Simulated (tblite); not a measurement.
Species: C₄H₁₁PSi.
Z-matrix (Å and degrees, GFN2-xTB geometry), rows numbered from 1:
```
C 
C   1  1.5181
C   2  1.5358  1  116.12
P   3  1.8735  2   91.66  1  -142.35
C   2  1.5419  1  115.49  3  -111.42
Si  5  1.8975  2  118.33  1   -92.54
H   1  1.0885  2  110.59  3   -65.54
H   1  1.0883  2  110.17  3   174.39
H   1  1.0887  2  110.55  3    54.54
H   2  1.0951  1  109.16  3   124.36
H   3  1.0922  2  111.62  1   -30.52
H   3  1.0893  2  117.20  1    96.12
H   4  1.4089  3   94.07  2   -76.83
H   5  1.0962  2  109.34  1    34.94
H   6  1.4653  5  108.21  2    64.62
H   6  1.4613  5  109.64  2  -174.61
H   6  1.4654  5  108.43  2   -54.02
```

All values are computed: GFN2-xTB (tblite) harmonic vibrations without scaling, gas phase. Against measured fundamentals such values can be off by several per cent, at times by over 20. Modes of hydrogen on phosphorus and silicon can be 10 to 20 % off. One conformer, not necessarily the lowest.

Harmonic wavenumbers (cm⁻¹): 79.2, 99.2, 146.9, 199.8, 232.4, 293.0, 427.8, 452.0, 512.5, 538.5, 643.4, 721.0, 738.0, 767.9, 780.1, 789.2, 822.0, 842.9, 916.8, 924.0, 959.4, 1008.6, 1078.4, 1115.7, 1130.4, 1145.6, 1176.0, 1217.8, 1286.7, 1331.1, 1408.3, 1445.3, 1495.6, 1500.0, 2194.9, 2250.3, 2251.1, 2285.1, 2906.4, 2925.2, 2963.6, 2983.7, 3021.3, 3023.8, 3029.3.

A = 2669, B = 1958, C = 1227 MHz; mass 118.037 u (most abundant isotopes); point group C1, symmetry number 1.

Zero-point energy?

½Σν̃ = 29030 cm⁻¹ = 347.28 kJ/mol.

Entropy at 298.15 K, 1 bar (ideal gas, RRHO, classical rotation)?

Translation 168.36, rotation 118.44, vibration 88.91: S = 375.7 J/(mol K).

And Cp and H(298.15 K) − H(0)?

Cp = 141.64 J/(mol K), of which vibrations give 108.38 (their classical limit is 45 R = 374.2); H(298.15 K) − H(0) = 24.89 kJ/mol without the zero-point energy, 14.98 from vibrations.

How do the functions run with temperature in this model?

```
T (K)  S (J/(mol K))  Cp (J/(mol K))  H − H(0) (kJ/mol)  G − H(0) (kJ/mol)  ln q(vib)
  100          271.8            65.6               4.71             -22.47       0.90
  200          327.8           101.2              12.99             -52.57       2.72
  300          376.6           142.4              25.16             -87.82       4.69
  500          467.0           213.3              61.15            -172.33       8.89
  800          583.2           280.3             136.11            -330.43      15.23
 1000          649.0           309.2             195.22            -453.78      19.24
```

q(vib) and H(0) count from the zero-point level.

Which modes carry the vibrational entropy at 298.15 K?

79.2 cm⁻¹: 16.36; 99.2 cm⁻¹: 14.52; 146.9 cm⁻¹: 11.35; 199.8 cm⁻¹: 8.93; 232.4 cm⁻¹: 7.78; 293.0 cm⁻¹: 6.09 J/(mol K); the other 39 give 23.87 together.

Hindered rotation and anharmonicity are outside this model. Other conformers, if any are populated, would add a mixing term that is left out. The structure is chiral; the term R ln 2 for an equal mix with its mirror image is left out.
